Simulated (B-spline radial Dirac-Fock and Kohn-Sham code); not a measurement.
## Characteristic X-ray lines: No⁴⁷⁺

System: No⁴⁷⁺, configuration [Kr] 4d10 4f9.

Model: multi-electron Dirac-Fock with separately optimised hole states, Breit and Lamb-shift corrections added in first order. Program: a radial B-spline solver. A line energy is the difference of two single-hole energies; the list is a selection of electric-dipole transitions between resolved j subshells. Correlation energy is missing from these numbers.

| line | energy (eV) | wavelength (Å) |
| --- | --- | --- |
| Kβ2' (K-N3) | 147972.4 | 0.083789 |
| Kβ2'' (K-N2) | 147514.0 | 0.084049 |
| Kβ1 (K-M3) | 143568.7 | 0.086359 |
| Kβ3 (K-M2) | 142026.3 | 0.087297 |
| Kα1 (K-L3) | 127373.6 | 0.097339 |
| Kα2 (K-L2) | 120962.6 | 0.10250 |
| Lγ3 (L1-N3) | 27980.3 | 0.44311 |
| Lγ2 (L1-N2) | 27521.8 | 0.45049 |
| Lγ1 (L2-N4) | 27328.6 | 0.45368 |
| Lγ5 (L2-N1) | 26346.0 | 0.47060 |
| Lβ3 (L1-M3) | 23576.5 | 0.52588 |
| Lβ1 (L2-M4) | 23274.0 | 0.53272 |
| Lβ4 (L1-M2) | 22034.1 | 0.56269 |
| Lβ2 (L3-N5) | 21001.2 | 0.59037 |
| Lβ15 (L3-N4) | 20917.6 | 0.59273 |
| Lη (L2-M1) | 20623.3 | 0.60118 |
| Lβ6 (L3-N1) | 19935.0 | 0.62194 |
| Lα1 (L3-M5) | 17152.2 | 0.72285 |
| Lα2 (L3-M4) | 16862.9 | 0.73525 |
| Lℓ (L3-M1) | 14212.3 | 0.87237 |

Values without a named source are computed, but for edge energies of neutral atoms, which are taken from tables.
